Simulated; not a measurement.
**Molecular dynamics of CH$_{10}$O$_{2}$Si$_{2}$**

The input (input.yaml):

```yaml
crystal:
  periodic: [false, false, false]
  atoms:
    - { symbol: Si, position_ang: [-0.7469, -0.094, 0.957] }
    - { symbol: Si, position_ang: [0.9791, -1.5568, -0.3214] }
    - { symbol: O, position_ang: [-0.7241, 1.2681, 0.0664] }
    - { symbol: C, position_ang: [-0.8684, 1.3882, -1.3107] }
    - { symbol: H, position_ang: [-1.4278, 0.354, 2.1723] }
    - { symbol: H, position_ang: [-1.7616, -1.0374, 0.4332] }
    - { symbol: H, position_ang: [1.4232, -0.322, 1.0151] }
    - { symbol: O, position_ang: [0.9809, 0.3562, 2.0014] }
    - { symbol: H, position_ang: [-0.0162, -2.2929, -1.1149] }
    - { symbol: H, position_ang: [1.8289, -0.9641, -1.378] }
    - { symbol: H, position_ang: [1.8025, -2.632, 0.2561] }
    - { symbol: H, position_ang: [0.0682, 1.1422, -1.8216] }
    - { symbol: H, position_ang: [-1.1343, 2.4226, -1.5347] }
    - { symbol: H, position_ang: [-1.653, 0.7286, -1.6879] }
    - { symbol: H, position_ang: [1.2495, 1.2393, 2.2678] }
magnetization:
  spin_polarized: true
basis:
  gaussian: { orbitals: STO-3G }
hamiltonian:
  xc: pbe0
md:
  timestep: 0.5
  n_steps: 150
  ensemble: nve
  temperature: 100.0
  initial_velocities: maxwell_boltzmann
  seed: 725049
```

Run as:

```bash
$ dft run input.yaml --threads 1 --pin off --max-ram 2048MiB --backend cpu --events-out ev --progress --plain --runs-dir out
```

It starts from a rough guess of a transition structure, not a stationary point.

Output, in part (one step line in 6, the closing report, with atoms numbered from 0):

```
md step     0: t =     0.00 fs  T =   100.0 K  F+E_penalty+E_count = -20781.28107234 eV  E_kin = 0.168038 eV  conserved = -20781.11303434 eV  (25 SCF iters)
md step     6: t =     3.00 fs  T =   518.1 K  F+E_penalty+E_count = -20781.99113949 eV  E_kin = 0.870652 eV  conserved = -20781.12048783 eV  (27 SCF iters)
md step    12: t =     6.00 fs  T =   569.2 K  F+E_penalty+E_count = -20782.07148975 eV  E_kin = 0.956397 eV  conserved = -20781.11509297 eV  (27 SCF iters)
md step    18: t =     9.00 fs  T =   528.6 K  F+E_penalty+E_count = -20782.00192207 eV  E_kin = 0.888209 eV  conserved = -20781.11371325 eV  (26 SCF iters)
md step    24: t =    12.00 fs  T =   871.5 K  F+E_penalty+E_count = -20782.58381724 eV  E_kin = 1.464454 eV  conserved = -20781.11936276 eV  (27 SCF iters)
md step    30: t =    15.00 fs  T =  1019.7 K  F+E_penalty+E_count = -20782.82542944 eV  E_kin = 1.713554 eV  conserved = -20781.11187578 eV  (26 SCF iters)
md step    36: t =    18.00 fs  T =   944.1 K  F+E_penalty+E_count = -20782.69935468 eV  E_kin = 1.586440 eV  conserved = -20781.11291480 eV  (27 SCF iters)
md step    42: t =    21.00 fs  T =  1143.2 K  F+E_penalty+E_count = -20783.04035427 eV  E_kin = 1.921008 eV  conserved = -20781.11934655 eV  (28 SCF iters)
md step    48: t =    24.00 fs  T =  1359.1 K  F+E_penalty+E_count = -20783.40704688 eV  E_kin = 2.283848 eV  conserved = -20781.12319915 eV  (27 SCF iters)
md step    54: t =    27.00 fs  T =   938.8 K  F+E_penalty+E_count = -20782.69199471 eV  E_kin = 1.577522 eV  conserved = -20781.11447295 eV  (28 SCF iters)
md step    60: t =    30.00 fs  T =  1142.5 K  F+E_penalty+E_count = -20783.04017172 eV  E_kin = 1.919829 eV  conserved = -20781.12034247 eV  (28 SCF iters)
md step    66: t =    33.00 fs  T =  1111.0 K  F+E_penalty+E_count = -20782.98667693 eV  E_kin = 1.866908 eV  conserved = -20781.11976853 eV  (27 SCF iters)
md step    72: t =    36.00 fs  T =   728.6 K  F+E_penalty+E_count = -20782.33517471 eV  E_kin = 1.224308 eV  conserved = -20781.11086698 eV  (27 SCF iters)
md step    78: t =    39.00 fs  T =  1085.3 K  F+E_penalty+E_count = -20782.94319897 eV  E_kin = 1.823664 eV  conserved = -20781.11953492 eV  (27 SCF iters)
md step    84: t =    42.00 fs  T =  1412.3 K  F+E_penalty+E_count = -20783.50000429 eV  E_kin = 2.373135 eV  conserved = -20781.12686955 eV  (27 SCF iters)
md step    90: t =    45.00 fs  T =  1000.2 K  F+E_penalty+E_count = -20782.79272864 eV  E_kin = 1.680682 eV  conserved = -20781.11204632 eV  (26 SCF iters)
md step    96: t =    48.00 fs  T =  1371.5 K  F+E_penalty+E_count = -20783.42683222 eV  E_kin = 2.304720 eV  conserved = -20781.12211228 eV  (27 SCF iters)
md step   102: t =    51.00 fs  T =  1346.6 K  F+E_penalty+E_count = -20783.38671569 eV  E_kin = 2.262827 eV  conserved = -20781.12388867 eV  (27 SCF iters)
md step   108: t =    54.00 fs  T =   948.8 K  F+E_penalty+E_count = -20782.70347975 eV  E_kin = 1.594292 eV  conserved = -20781.10918823 eV  (26 SCF iters)
md step   114: t =    57.00 fs  T =  1318.5 K  F+E_penalty+E_count = -20783.33162534 eV  E_kin = 2.215604 eV  conserved = -20781.11602180 eV  (27 SCF iters)
md step   120: t =    60.00 fs  T =  1415.4 K  F+E_penalty+E_count = -20783.50119328 eV  E_kin = 2.378393 eV  conserved = -20781.12279979 eV  (26 SCF iters)
md step   126: t =    63.00 fs  T =  1037.4 K  F+E_penalty+E_count = -20782.85410589 eV  E_kin = 1.743168 eV  conserved = -20781.11093832 eV  (27 SCF iters)
md step   132: t =    66.00 fs  T =  1268.3 K  F+E_penalty+E_count = -20783.24774140 eV  E_kin = 2.131171 eV  conserved = -20781.11657050 eV  (27 SCF iters)
md step   138: t =    69.00 fs  T =  1245.3 K  F+E_penalty+E_count = -20783.21323508 eV  E_kin = 2.092634 eV  conserved = -20781.12060072 eV  (27 SCF iters)
md step   144: t =    72.00 fs  T =  1011.9 K  F+E_penalty+E_count = -20782.81392504 eV  E_kin = 1.700320 eV  conserved = -20781.11360545 eV  (27 SCF iters)
md step   150: t =    75.00 fs  T =  1230.3 K  F+E_penalty+E_count = -20783.18211422 eV  E_kin = 2.067378 eV  conserved = -20781.11473598 eV  (26 SCF iters)
Total energy: -20783.18213582 eV, -763.7678561445 hartree
Atom 0 at    -1.192443    -0.511940     0.498444 Å, force     2.483255     0.212453    -2.776052 eV/Å
Atom 1 at     0.863246    -1.666263    -0.047267 Å, force    -1.000247     1.129142    -0.121234 eV/Å
Atom 2 at    -0.728579     1.266336     0.289405 Å, force    -0.500710    -0.227965    -0.730578 eV/Å
Atom 3 at    -0.753946     1.806782    -1.141975 Å, force     0.891903    -0.489078     0.866124 eV/Å
Atom 4 at    -1.781706    -0.994137     1.735293 Å, force     0.077636     0.806596     0.158938 eV/Å
Atom 5 at    -2.136602    -0.803767    -0.577897 Å, force     0.011249     0.032822     0.349871 eV/Å
Atom 6 at     2.272797     1.601374     2.070563 Å, force     2.824935     6.099616     0.634999 eV/Å
Atom 7 at     1.834947     0.803937     1.938090 Å, force    -4.612410    -5.992495    -1.920684 eV/Å
Atom 8 at     0.721566    -2.409443    -1.312291 Å, force    -0.020835     0.343225     0.617496 eV/Å
Atom 9 at     1.873812    -0.599415    -0.289934 Å, force    -0.601281    -0.957848     0.199243 eV/Å
Atom 10 at     1.341714    -2.617663     0.955218 Å, force    -0.170517     0.409146    -0.239905 eV/Å
Atom 11 at    -0.072683     1.249621    -1.840569 Å, force    -0.207221     0.110758     0.567719 eV/Å
Atom 12 at    -0.380040     2.875657    -1.132649 Å, force    -0.097915    -1.050059     0.574627 eV/Å
Atom 13 at    -1.713784     1.889801    -1.693989 Å, force    -0.419905    -0.544999     0.719737 eV/Å
Atom 14 at     1.047870     1.074644     1.286921 Å, force     1.342061     0.118686     1.099698 eV/Å
Dipole moment:    -0.247612     0.152388    -0.215173 e Å
```

The run went to its last step. The conserved energy stayed within 1.3 meV per atom of its start (net change -0.11 meV per atom), so the integration is sound. The system heated up, since it started high on the potential surface and ran downhill. A run of 0.075 ps of so small a system gives no equilibrium averages. The orbitals stay closed-shell, which can raise the energy where a bond breaks towards radicals; this wasn't checked here. Limits of this set-up: minimal basis.

The step under study would form Si1–O8, Si2–H7 and break Si1–Si2, H7–O8. These pairs go: Si1–O8 2.07 → 3.60 Å, Si2–H7 1.87 → 4.14 Å, Si1–Si2 2.60 → 2.42 Å, H7–O8 1.28 → 0.92 Å. In the last frame they stand as before the step (other bonds may differ from the relaxed reactants and products). It ends as CH8OSi2 + H2O. Pairs count as bonded within 1.25 times the sum of covalent radii (0.12 Å more for H–H).

Last frame:

```xyz
15
Properties=species:S:1:pos:R:3
Si -1.192 -0.512 0.498
Si 0.863 -1.666 -0.047
O -0.729 1.266 0.289
C -0.754 1.807 -1.142
H -1.782 -0.994 1.735
H -2.137 -0.804 -0.578
H 2.273 1.601 2.071
O 1.835 0.804 1.938
H 0.722 -2.409 -1.312
H 1.874 -0.599 -0.290
H 1.342 -2.618 0.955
H -0.073 1.250 -1.841
H -0.380 2.876 -1.133
H -1.714 1.890 -1.694
H 1.048 1.075 1.287
```

The run took 21 min on 1 thread of Arm Neoverse N1, on a shared host, peak memory 0.16 GiB.
